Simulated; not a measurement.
Values are calculated unless marked as measured or tabulated.
Species: Db+. Configuration: [Rn] 5f14 6d2 7s2.

Level of theory: scalar-relativistic Kohn-Sham, PBE, spin-polarised, spherical densities, point nucleus; open shells are filled with parallel spins first (spin-orbit coupling, left out, can overturn this in heavy ions) (a radial shooting solver on a logarithmic mesh with Libxc functionals).

Energy parts (Ry):
total: -79038.8028
kinetic: 100458.0543
electron-nucleus: -206932.6735
Hartree: 28643.8912
exchange-correlation: -1208.0748

Orbitals (lengths in bohr, moments of r in powers of bohr; r(90%) holds 90 % of the orbital's charge):
| orbital | occ. | eigenvalue (Ry) | r(90%) |
|---|---|---|---|
| 1s down | 1 | -11935.13 | 0.0207 |
| 1s up | 1 | -11935.13 | 0.0207 |
| 2s up | 1 | -2356.057 | 0.0727 |
| 2s down | 1 | -2356.054 | 0.0727 |
| 2p up | 3 | -1838.021 | 0.0743 |
| 2p down | 3 | -1838.018 | 0.0743 |
| 3s up | 1 | -619.5265 | 0.177 |
| 3s down | 1 | -619.5260 | 0.177 |
| 3p up | 3 | -480.0564 | 0.192 |
| 3p down | 3 | -480.0559 | 0.192 |
| 3d up | 5 | -385.2171 | 0.181 |
| 3d down | 5 | -385.2156 | 0.181 |
| 4s up | 1 | -170.3589 | 0.367 |
| 4s down | 1 | -170.3569 | 0.367 |
| 4p up | 3 | -125.1850 | 0.408 |
| 4p down | 3 | -125.1833 | 0.408 |
| 4d up | 5 | -89.03667 | 0.431 |
| 4d down | 5 | -89.03453 | 0.431 |
| 4f up | 7 | -53.68860 | 0.428 |
| 4f down | 7 | -53.68667 | 0.428 |
| 5s up | 1 | -41.33319 | 0.724 |
| 5s down | 1 | -41.32836 | 0.724 |
| 5p up | 3 | -26.65344 | 0.836 |
| 5p down | 3 | -26.64958 | 0.836 |
| 5d up | 5 | -13.95692 | 0.977 |
| 5d down | 5 | -13.95329 | 0.976 |
| 6s up | 1 | -6.85780 | 1.57 |
| 6s down | 1 | -6.82867 | 1.56 |
| 6p up | 3 | -3.37151 | 2.04 |
| 6p down | 3 | -3.30997 | 2.02 |
| 5f up | 7 | -2.37091 | 1.40 |
| 5f down | 7 | -2.35540 | 1.39 |
| 7s up | 1 | -1.01949 | 4.14 |
| 7s down | 1 | -0.94148 | 4.24 |
| 6d up | 2 | -0.81722 | 3.50 |
| 6d down | 0 | -0.73011 | 3.59 |
| 7p up | 0 | -0.50390 | 5.93 |
| 7p down | 0 | -0.46030 | 6.17 |

The highest occupied level is 6d up at -11.119 eV. The density falls to 0.001 e/bohr^3 at r = 4.50 bohr. Summed over all electrons, <r^2> = 71.90 bohr^2, which gives a Langevin (diamagnetic) susceptibility term of -56.9 x 10^-6 cm^3/mol. Spin moment in Bohr magnetons: 2. For comparison, the ionisation energy in NIST's Atomic Spectra Database is 14 eV (theoretical). In exact Kohn-Sham theory the highest level is minus the ionisation energy, but local and semilocal functionals leave it too shallow, through self-interaction and a potential that decays too fast; potentials with the right tail come closer.

The run behind this needed 0.57 s (wall time) on one thread (processor not recorded).
